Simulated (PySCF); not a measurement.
This PySCF input asks for the NMR shieldings of SMILES O=C(O)[Si]1(O)SC=CS1, C₃H₄O₃S₂Si; the geometry comes from GFN2-xTB.

```python
import basis_set_exchange as bse
import numpy as np
from pyscf import gto, dft
from pyscf.prop import nmr

atoms = """
O     2.864867    1.146869    0.120075
C     2.055253    0.251900    0.125593
O     2.364911   -1.011820    0.363401
Si    0.214543    0.641932   -0.230471
O     0.155135    2.233185   -0.512624
S    -0.631484   -0.466505   -1.860283
C    -2.037074   -1.022129   -0.984813
C    -2.244054   -0.797910    0.307955
S    -1.145570    0.090863    1.334639
H     3.318657   -1.120381    0.530276
H     0.934192    2.788075   -0.468747
H    -2.732730   -1.577366   -1.589617
H    -3.121033   -1.156228    0.818153
"""
names = dict.fromkeys(["O", "C", "Si", "S", "H"], "pcSseg-1")
basis = {el: gto.basis.parse(bse.get_basis(n, elements=[el], fmt="nwchem")) for el, n in names.items()}
mol = gto.M(atom=atoms, basis=basis, charge=0, verbose=0)
mf = dft.RKS(mol, xc="PBE0")
mf.grids.level = 2
mf.grids.alignment = dft.numint.BLKSIZE   # the property module wants whole blocks of grid points
mf.conv_tol = 1e-9
mf.kernel()

calc = nmr.RKS(mf)   # GIAO
C = mf.mo_coeff
Co = C[:, mf.mo_occ > 0]
resp = mf.gen_response(singlet=True, hermi=2)
def vind(x):   # induced exchange potential for any number of trial vectors
    d = np.einsum("pi,xij,qj->xpq", C, 2 * x.reshape(-1, C.shape[1], Co.shape[1]), Co, optimize=True)
    return np.einsum("xpq,pi,qj->xij", resp(d - d.transpose(0, 2, 1)), C, Co, optimize=True).ravel()
mo1, _ = nmr.rhf.solve_mo1(calc, with_cphf=vind)
sigma = calc.kernel(mo1)
for i, s in enumerate(sigma):   # ppm
    print("%2d %-2s %9.2f" % (i, mol.atom_pure_symbol(i), np.trace(s) / 3))
```

Q: What does it print?

A: 
```
 0 O    -173.79
 1 C       3.58
 2 O     104.03
 3 Si    342.12
 4 O     262.25
 5 S     507.07
 6 C      63.16
 7 C      63.20
 8 S     506.33
 9 H      24.65
10 H      27.55
11 H      25.65
12 H      25.66
```

These numbers come from an equivalent density-fitted implementation of the same equations, which agrees with the script to about 0.01 ppm for H and up to a few tenths of a ppm for heavy atoms, so last digits may differ.

Q: Turn these shieldings into chemical shifts. Shifts are taken against calculated references (same method and geometry level): 17O (336.08 ppm) against H2O; 13C (186.93 ppm) and 29Si (349.16 ppm) and 1H (31.72 ppm) against TMS; 33S (503.73 ppm) against CS2.

A: Averaging equivalent atoms: O 0: 509.9; O 2: 232.0; O 4: 73.8; C 1: 183.3; C 6/7: 123.7; Si 3: 7.0; S 5/8: -3; H 9: 7.07; H 11/12: 6.06; H 10: 4.16 ppm. Unscaled 17O shifts of doubly bonded oxygen tend to come out too high, by tens of ppm or more. Experimental scales use liquid or dissolved standards, which lie at an offset from isolated H2O (liquid H2O: subtract about 36 ppm).

Size and cost of the density-fitted run: 194 basis functions, 73 s wall time on 1 thread of an Arm Neoverse N1, shared host; peak memory 0.86 GiB.
